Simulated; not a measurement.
Correlation energies from several functionals, in hartree. Species: Sr+ [Kr] 5s1; Ir4+ [Xe] 4f14 5d5; Am+ [Rn] 5f7 7s1; Zn2+ [Ar] 3d10; Bi [Hg] 6p3. Method: non-relativistic Kohn-Sham, LDA (Slater exchange, Perdew-Wang correlation), spin-polarised, spherical densities, point nucleus; computed with a radial shooting solver on a logarithmic mesh with Libxc functionals. Every spin shell is full or empty, so the densities are truly spherical. Functionals are evaluated on that one density, not self-consistently.

functional,Sr+,Ir4+,Am+,Zn2+,Bi
PW92,-3.4028,-7.7156,-9.9796,-2.5723,-8.6279
VWN5,-3.4181,-7.7482,-10.019,-2.5847,-8.6632
PZ,-3.4007,-7.7152,-9.9831,-2.5679,-8.6341
Chachiyo,-3.3551,-7.6277,-9.8690,-2.5336,-8.5334
PBE,-1.8242,-4.5028,-5.9488,-1.3584,-5.0904
PBEsol,-2.0850,-5.0437,-6.6384,-1.5537,-5.6969
PW91,-1.9807,-4.8399,-6.3721,-1.4757,-5.4594
AM05,-3.1474,-7.2718,-9.4389,-2.3713,-8.1364
OP (B88),-1.7461,-3.9054,-5.0447,-1.3342,-4.3862
TPSS,-1.8258,-4.4990,-5.9445,-1.3613,-5.0859
revTPSS,-1.8523,-4.5339,-5.9896,-1.3812,-5.1296
SCAN,-1.8276,-4.5312,-6.0148,-1.3648,-5.1244
r2SCAN,-1.8432,-4.5460,-6.0262,-1.3720,-5.1422
B95,-2.2076,-5.6041,-7.4332,-1.6303,-6.3092

Time and hardware: 5 timed runs behind this took 0.23 to 0.48 s of wall time each (median 0.39 s), on one thread (processor not recorded).
